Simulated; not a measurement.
One change: `CC(C)(C)[N]=[Nb]([F])([F])[F]` becomes `C[N]=[Nb]([F])([F])[F]`.

PBE0-D4/def2-TZVP geometries, multiplicity 1.

Elements past krypton have def2 core potentials.

```tsv
property	`CC(C)(C)[N]=[Nb]([F])([F])[F]`
size of the dipole moment (B3LYP/def2-TZVPP) / D	2.09
HOMO–LUMO gap (PBE/def2-TZVPP) / eV	4.48
HOMO–LUMO gap (ωB97M-V/def2-TZVPP) / eV	10.98
HOMO energy (PBE/def2-TZVPP) / eV	-6.64
LUMO energy (PBE0/def2-TZVPP) / eV	-1.31
HOMO–LUMO gap (PBE0/def2-TZVPP) / eV	6.70
```

(1) What does the change do to each property? (Estimate.)

Results:

(1) The calculation gave: 
```tsv
property	`C[N]=[Nb]([F])([F])[F]`	shift
size of the dipole moment (B3LYP/def2-TZVPP) / D	1.89	-0.20
HOMO–LUMO gap (PBE/def2-TZVPP) / eV	4.53	0.05
HOMO–LUMO gap (ωB97M-V/def2-TZVPP) / eV	11.05	0.07
HOMO energy (PBE/def2-TZVPP) / eV	-6.73	-0.09
LUMO energy (PBE0/def2-TZVPP) / eV	-1.37	-0.06
HOMO–LUMO gap (PBE0/def2-TZVPP) / eV	6.77	0.07
```

With PBE0 the HOMO falls by 0.13 eV and the LUMO falls by 0.06 eV, so the gap widens by about 0.07 eV. PBE moves the HOMO by -0.09 eV and ωB97M-V by -0.12 eV. Dipoles are sizes alone; their direction can turn.

Positive LUMOs are unbound, so they and the gaps depend on the basis.

B3LYP here is the variant with VWN-RPA as its local correlation; programs differ in this.

Wall times of runs on species here (9 to 18 atoms): PBE0-D4/def2-TZVPP single point (2 runs), 2.6 to 7 s each on 4 threads, plus one NVIDIA H100 GPU for one of the runs; PBE0-D4/def2-TZVP vibrational analysis, 5.6 min on 4 threads. They ran on AMD EPYC 7R13 or Intel Xeon at 2.5 GHz. The hosts and some GPUs were shared with other jobs. The program was a development build.
